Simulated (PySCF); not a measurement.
A GIAO shielding run with PySCF 2.14.0 with density-fitted response routines (density fitting, non-relativistic, gas phase) on `FC(F)(F)C[C@H]1C=C[SiH2][SiH2]1`, C5H9F3Si2:

```
$ OMP_NUM_THREADS=1 python probes_run.py task.json out

{"job": {"kind": "nmr", "xc": "PBE0", "basis": "pcSseg-1"}, "charge": 0, "multiplicity": 1}
F     -3.764602     0.526037    -0.472636
C     -2.529954     0.706270     0.031688
F     -2.158429     1.944134    -0.332406
F     -2.672927     0.736652     1.366463
C     -1.572807    -0.368129    -0.425985
C     -0.188344    -0.205645     0.205142
C      0.612891    -1.463418     0.017208
C      1.908681    -1.481260    -0.274239
Si     2.794348     0.160646    -0.556935
Si     0.806398     1.328687    -0.431742
H     -2.025316    -1.325162    -0.146073
H     -1.515259    -0.317355    -1.514915
H     -0.341058    -0.096716     1.286858
H      0.062010    -2.387974     0.166732
H      2.417159    -2.431915    -0.352095
H      3.515059     0.124540    -1.835494
H      3.795336     0.391592     0.492227
H      0.624841     2.420563     0.525446
H      0.222169     1.747703    -1.711215
```

Hardware: 1 thread of an Arm Neoverse V1, shared host. The job also computes population analyses, field gradients, ring-centre shieldings.

Q: How large is the calculation?

A: 94 electrons, 229 basis functions and 1234 auxiliary functions.

Q: How long does it take, and how much memory does it need?

A: 60 s of wall time, with 14 SCF cycles and 5 response iterations; peak memory 1.1 GiB. Times on a shared host scatter by some tens of per cent.
